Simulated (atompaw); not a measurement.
**Building the PAW (atompaw) potential for Np (PBE, scalar-relativistic).**

Np (Z = 93), PAW, made with atompaw 4.2.0.5 (PBE, scalar-relativistic). Core [Xe] 4f14 5d10, reference 5f4 6s2 6p6 6d1.5 7s1.5 7p0. Waves: 6s (bound): rc 1.85 bohr; 7s (bound): rc 3.00 bohr; 6p (bound): rc 3.00 bohr; 7p (bound, empty): rc 3.00 bohr; 6d (bound): rc 3.00 bohr; 6d channel at 1.3 Ry: rc 2.90 bohr; 5f (bound): rc 3.00 bohr; 5f channel at 1.65 Ry: rc 1.65 bohr. Local part: ultrasoft scheme with l = 4 at 1 Ry, radius 2.25 bohr. Core correction: smooth core density matched at 2.70 bohr. Augmentation charge: sinc compensation charge, radius 2.60 bohr; PAW radius 3.00 bohr; waves and projectors: custom polynom2 7 10 vanderbiltortho.

All-electron outer shells of the reference configuration (PBE, scalar-relativistic, ld1.x):

| shell | level (eV) | outermost node (bohr) | outermost maximum (bohr) |
| --- | --- | --- | --- |
| 5p | -216.94 | 0.40 | 0.69 |
| 5d | -104.23 | 0.42 | 0.78 |
| 6s | -49.50 | 0.76 | 1.32 |
| 6p | -23.58 | 0.87 | 1.58 |
| 7s | -4.14 | 1.71 | 3.42 |
| 5f | -3.85 | 0.43 | 1.02 |
| 6d | -2.03 | 1.05 | 2.38 |
| 7p | -1.08 | 2.18 | 5.04 |

Q: Estimate the cutoffs (Ry, on a coarse ladder) from which the occupation-weighted sum of valence levels, in a spherical-Bessel basis at the reference potential, stays within 10 and 1 mRy of its value at 400 Ry.

A: 25 Ry and 50 Ry.

Q: Does the potential have ghost states?

A: No extra level below or beside the all-electron valence levels (s, p, d, f tested). The logarithmic derivative shows an extra or strongly shifted pseudo pole above the reference energy (s near 0.99 Ry).

Q: Is the overlap operator S = 1 + Σ q|β⟩⟨β| positive definite (Bessel basis up to 400 Ry)?

A: Yes: its lowest eigenvalue is 0.32 (s channel).

Time and hardware: the atompaw run behind this needed 14 s of wall time on one thread (processor not recorded).
